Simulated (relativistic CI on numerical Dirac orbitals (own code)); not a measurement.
## Ra²⁸⁺: sensitivity of the levels to the model

Base calculation: Dirac-Coulomb-Breit CI, KLI orbitals optimised for each configuration, model QED, unscaled Slater integrals.

CI space (outside the closed core [Ar] 3d10 4s2): 4p6 4d10 4f14, 4p6 4d10 4f13 5s, 4p6 4d10 4f12 5s2, 4p6 4d10 4f13 5p, 4p6 4d10 4f12 5s 5p, 4p6 4d10 4f12 5p2, 4p6 4d10 4f12 5s 5d, 4p6 4d10 4f13 5d, 4p6 4d10 4f12 5p 5d, 4p6 4d9 4f13 5s2, 4p6 4d9 4f14 5s, 4p6 4d10 4f13 5f, 4p6 4d9 4f13 5s 5p, 4p6 4d10 4f13 6s, 4p6 4d10 4f12 5d2, 4p6 4d10 4f13 6p, 4p6 4d9 4f14 5p, 4p6 4d9 4f13 5p2, 4p6 4d10 4f13 5g, 4p6 4d9 4f13 5s 5d, 4p6 4d10 4f13 6d, 4p5 4d10 4f13 5s2, 4p6 4d9 4f13 5p 5d, 4p6 4d8 4f14 5s2, 4p6 4d10 4f13 6f, 4p6 4d9 4f14 5d, 4p6 4d10 4f13 7s, 4p6 4d10 4f13 7p, 4p5 4d10 4f13 5s 5p, 4p6 4d8 4f14 5s 5p, 4p6 4d9 4f13 5d2, 4p5 4d10 4f14 5s, 4p6 4d9 4f14 5f, 4p5 4d10 4f13 5p2, 4p6 4d8 4f14 5p2, 4p5 4d10 4f13 5s 5d. Levels of other configurations are missing.

The lowest level and the first level of each name with at least 55 % of one term (blank where a level has no safe partner in the second run):

```tsv
Level	Base (cm⁻¹)	Shift (cm⁻¹)
4p6 4d10 4f14 1S_0	0	0
4p6 4d10 4f13 5s 3F°_4	869603	-6264
4p6 4d10 4f13 5s 3F°_2	937641	-4055
4p6 4d10 4f13 5p 3D_3	1358135	-10294
4p6 4d10 4f13 5p 3G_3	1427508	-7689
4p6 4d10 4f12 5s2 3H_6	1797945	-12288
4p6 4d10 4f13 5p 3G_5	1799090	-5413
4p6 4d10 4f12 5s2 3F_4	1809542	-13344
4p6 4d10 4f13 5p 3F_4	1823100	-5589
4p6 4d10 4f13 5p 3D_1	1855745	-3450
4p6 4d10 4f12 5s2 3H_5	1862413	-10248
4p6 4d10 4f12 5s2 3F_3	1878930	-11146
4p6 4d10 4f12 5s2 3P_0	1909244	-14550
4p6 4d10 4f12 5s2 3P_2	1914607	-11296
```

At this charge energies of transitions that change n are usually good to better than 1 %, and those within a shell (Δn = 0) to a few per cent.

Task: One thing was changed in a second run, which moved the levels as shown. Which?
A. Breit term removed
B. P86 correlation estimate
C. configuration mixing switched off
D. QED terms removed

Result: A. Breit term removed. The Breit term mainly narrows fine-structure intervals, so removing it widens them.

LS names give the leading component of a level, which can be under half, so a name can repeat, a term be missing and a line seem to break the LS rules.

Of two timed runs behind this, the shorter took 7.9 s of wall time and the longer 11 s, on one thread (processor not recorded).
